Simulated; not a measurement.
Lu V, configuration [Xe] 4f13.

All-electron calculation, non-relativistic Kohn-Sham, revTPSS, spin-polarised, spherical densities, point nucleus; open shells are filled with parallel spins first (spin-orbit coupling, left out, can overturn this in heavy ions); meta-GGA in the generalised Kohn-Sham scheme; relativity is left out, which matters for an element this heavy. Program: a radial shooting solver on a logarithmic mesh with Libxc functionals.

Energy parts (hartree):
total: -13850.6690
kinetic: 13846.9420
electron-nucleus: -32865.6522
Hartree: 5451.1975
exchange-correlation: -283.1563

Orbitals (lengths in bohr, moments of r in powers of bohr):
\begin{tabular}{lrrr}
orbital & occ. & eigenvalue (hartree) & <r^2> \\ \hline
1s up & 1 & -2151.895 & 0.0006084 \\
1s down & 1 & -2151.895 & 0.0006084 \\
2s up & 1 & -351.6372 & 0.009567 \\
2s down & 1 & -351.6365 & 0.009567 \\
2p up & 3 & -336.2415 & 0.007092 \\
2p down & 3 & -336.2410 & 0.007092 \\
3s up & 1 & -80.48595 & 0.06048 \\
3s down & 1 & -80.46516 & 0.06046 \\
3p up & 3 & -73.46352 & 0.05616 \\
3p down & 3 & -73.44420 & 0.05615 \\
3d up & 5 & -60.47481 & 0.04400 \\
3d down & 5 & -60.46005 & 0.04398 \\
4s up & 1 & -17.02467 & 0.3007 \\
4s down & 1 & -16.98884 & 0.3008 \\
4p up & 3 & -14.14943 & 0.3140 \\
4p down & 3 & -14.11324 & 0.3141 \\
4d up & 5 & -8.96931 & 0.3477 \\
4d down & 5 & -8.93247 & 0.3480 \\
4f up & 7 & -2.35432 & 0.5474 \\
4f down & 6 & -2.31889 & 0.5529 \\
5s up & 1 & -3.49236 & 1.716 \\
5s down & 1 & -3.47980 & 1.723 \\
5p up & 3 & -2.67679 & 2.084 \\
5p down & 3 & -2.66683 & 2.094 \\
\end{tabular}

The highest occupied level is 4f down at -63.100 eV. The density falls to 0.001 e/bohr^3 at r = 2.94 bohr. The electron density at the nucleus is 2.559e+05 e/bohr^3. The spin density at the nucleus is -0.040 e/bohr^3 (1s 0.000, 2s -0.084, 3s -1.169, 4s 0.437, 5s 0.776). Virial ratio -V/T = 2.00027. For comparison, the ionisation energy in NIST's Atomic Spectra Database is 66.8 eV (semi-empirical). In exact Kohn-Sham theory the highest level is minus the ionisation energy, but local and semilocal functionals leave it too shallow, through self-interaction and a potential that decays too fast; potentials with the right tail come closer.

Cost: the run behind this needed 0.31 s of wall time on one thread of Arm Neoverse N1. The host was shared, so the time is rough.
